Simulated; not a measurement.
Starting geometry of a relaxation: S7, start arrangement: linear chain.

```xyz
7

S      0.0000     0.0000    -6.1421
S      0.0000     0.0000    -4.0948
S      0.0000     0.0000    -2.0474
S      0.0000     0.0000     0.0000
S      0.0000     0.0000     2.0474
S      0.0000     0.0000     4.0948
S      0.0000     0.0000     6.1421
```
Charge 0, spin multiplicity 1.

Problem. Where does a relaxation with PBE0-D3(BJ)/def2-TZVP, restricted as run take it?

Solution. After 6 energy evaluations the energy has fallen by 12.0 kcal/mol and the network of the start is kept, and the end is a linear chain S–S–S–S–S–S–S. The end point (D∞h): saddle of order 5, 372i, 309i, 278i, 72i, 47i cm⁻¹. The lowest imaginary mode moves mainly S2 and S6, and less S1, S3, S5 and S7. The symmetry of the start probably held the run here.
Followed downhill from there, the structure relaxes by a further 125.4 kcal/mol and now the bonds are those of the previous point: a bent chain S–S–S–S–S–S–S (now against before: S–S 1.91/2.04/2.05/2.06 against 1.90/2.00/2.17 Å; sorted bond angles differing by up to 76°). The end point (C1): minimum.

Final geometry:
Bonds (Å): S1–S2 1.914, S2–S3 2.061, S3–S4 2.045, S4–S5 2.045, S5–S6 2.061, S6–S7 1.914; angles (°): S1–S2–S3 112.2, S2–S3–S4 103.6, S3–S4–S5 105.0, S4–S5–S6 103.6, S5–S6–S7 112.2.

Another start of this set ends 32.1 kcal/mol lower at this level (s1ssssss1; Cs). The multiplicity was held at 1; other spin states were not compared, and one may lie lower. At the first point: This linear structure has bending modes that are not degenerate, as happens for one component of a Π or Δ state; one real determinant describes such a state only in part, and the triplet of the same configuration is expected lower. Bonds are judged by distance (1.2 times the sum of covalent radii, 1.32 for bridging hydrogen, 1.5 where pieces are held stiffly; atoms across a flat four-ring of two O, N, S or halogen bridges, and doubly bridged s-block atoms, are not joined).
